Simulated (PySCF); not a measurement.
Successive ionisation energies of francium

Calculated with PySCF 2.14, two-component X2C-1e (Gaussian nucleus, no Breit or QED terms), each ion in its own even-tempered basis; GMP2 freezes the deep shells of the larger ions and drops the highest virtual spinors; eV.

```json
{"ion": "Fr⁵³⁺", "configuration": "[Ar] 3d10 4s2 4p4", "GHF (spin-free)": "3235.9", "GHF (screened spin-orbit)": "3183.1", "GMP2 (screened spin-orbit)": "3184.1", "NIST": "3190 ± 5", "kind": "theoretical"}
{"ion": "Fr⁵⁴⁺", "configuration": "[Ar] 3d10 4s2 4p3", "GHF (spin-free)": "3322.6", "GHF (screened spin-orbit)": "3249.5", "GMP2 (screened spin-orbit)": "3250.4", "NIST": "3257 ± 5", "kind": "theoretical"}
{"ion": "Fr⁵⁵⁺", "configuration": "[Ar] 3d10 4s2 4p2", "GHF (spin-free)": "3392.2", "GHF (screened spin-orbit)": "3548.8", "GMP2 (screened spin-orbit)": "3550.4", "NIST": "3556 ± 5", "kind": "theoretical"}
{"ion": "Fr⁵⁶⁺", "configuration": "[Ar] 3d10 4s2 4p1", "GHF (spin-free)": "3458.2", "GHF (screened spin-orbit)": "3625.4", "GMP2 (screened spin-orbit)": "3626.0", "NIST": "3635 ± 5", "kind": "theoretical"}
{"ion": "Fr⁵⁷⁺", "configuration": "[Ar] 3d10 4s2", "GHF (spin-free)": "3806.4", "GHF (screened spin-orbit)": "3805.5", "GMP2 (screened spin-orbit)": "3808.4", "NIST": "3828 ± 6", "kind": "theoretical"}
{"ion": "Fr⁵⁸⁺", "configuration": "[Ar] 3d10 4s1", "GHF (spin-free)": "3884.4", "GHF (screened spin-orbit)": "3883.4", "GMP2 (screened spin-orbit)": "3884.8", "NIST": "3907 ± 4", "kind": "semi-empirical"}
{"ion": "Fr⁵⁹⁺", "configuration": "[Ar] 3d10", "GHF (spin-free)": "6428.0", "GHF (screened spin-orbit)": "6368.1", "GMP2 (screened spin-orbit)": "6369.5", "NIST": "6365 ± 7", "kind": "theoretical"}
{"ion": "Fr⁶⁰⁺", "configuration": "[Ar] 3d9", "GHF (spin-free)": "6577.0", "GHF (screened spin-orbit)": "6519.7", "GMP2 (screened spin-orbit)": "6521.1", "NIST": "6516 ± 10", "kind": "theoretical"}
{"ion": "Fr⁶¹⁺", "configuration": "[Ar] 3d8", "GHF (spin-free)": "6738.1", "GHF (screened spin-orbit)": "6680.4", "GMP2 (screened spin-orbit)": "6681.6", "NIST": "6678 ± 12", "kind": "theoretical"}
{"ion": "Fr⁶²⁺", "configuration": "[Ar] 3d7", "GHF (spin-free)": "6900.9", "GHF (screened spin-orbit)": "6852.2", "GMP2 (screened spin-orbit)": "6852.3", "NIST": "6849 ± 15", "kind": "theoretical"}
{"ion": "Fr⁶³⁺", "configuration": "[Ar] 3d6", "GHF (spin-free)": "7054.7", "GHF (screened spin-orbit)": "7015.9", "GMP2 (screened spin-orbit)": "7015.7", "NIST": "7013 ± 19", "kind": "theoretical"}
{"ion": "Fr⁶⁴⁺", "configuration": "[Ar] 3d5", "GHF (spin-free)": "7269.2", "GHF (screened spin-orbit)": "7175.4", "GMP2 (screened spin-orbit)": "7175.3", "NIST": "7172 ± 24", "kind": "theoretical"}
```

Problem. Where is the largest relative jump?

Solution. From Fr⁵⁸⁺ to Fr⁵⁹⁺: 3884.8 to 6369.5 eV, where the electron removed from [Ar] 3d10 comes from a deeper shell or subshell.
